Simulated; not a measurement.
Species: Sb42+. Configuration: 1s1.5 2s2 2p5 3d0.5 (fractional occupations, a model configuration). Method: scalar-relativistic Kohn-Sham, SCAN, spin-polarised, spherical densities, finite nucleus; open shells are filled with parallel spins first (spin-orbit coupling, left out, can overturn this in heavy ions); meta-GGA in the generalised Kohn-Sham scheme; Fermi nuclear charge, rms radius 4.6802 fm; computed with a radial shooting solver on a logarithmic mesh with Libxc functionals.

Radial electron density D(r) = 4 pi r^2 rho(r):

```
   r/bohr * D(r) (the largest magnitude, 64.5, reaches the edge; | marks zero)
 0.002097 |   *
 0.002603 |     *
  0.00323 |       *
 0.004009 |          *
 0.004976 |             *
 0.006176 |                  *
 0.007726 |                        *
 0.009589 |                              *
   0.0119 |                                   *
  0.01477 |                                       *
  0.01833 |                                          *
  0.02275 |                                         *
  0.02824 |                                      *
  0.03505 |                                    *
  0.04349 |                                    *
  0.05441 |                                         *
  0.06753 |                                                 *
  0.08382 |                                                      *
    0.104 |                                                   *
   0.1291 |                                      *
   0.1602 |                      *
   0.1989 |         *
   0.2468 |   *
   0.3063 |*
   0.3832 *
   0.4756 *
   0.5903 *
   0.7326 *
```

D(r) has 2 maxima, at r = 0.0195, 0.0872 bohr, and minima at 0.0392 bohr, inside which lie 1.52 electrons.

Run time: the calculation behind this took 0.09 s of wall time on one thread (processor not recorded).
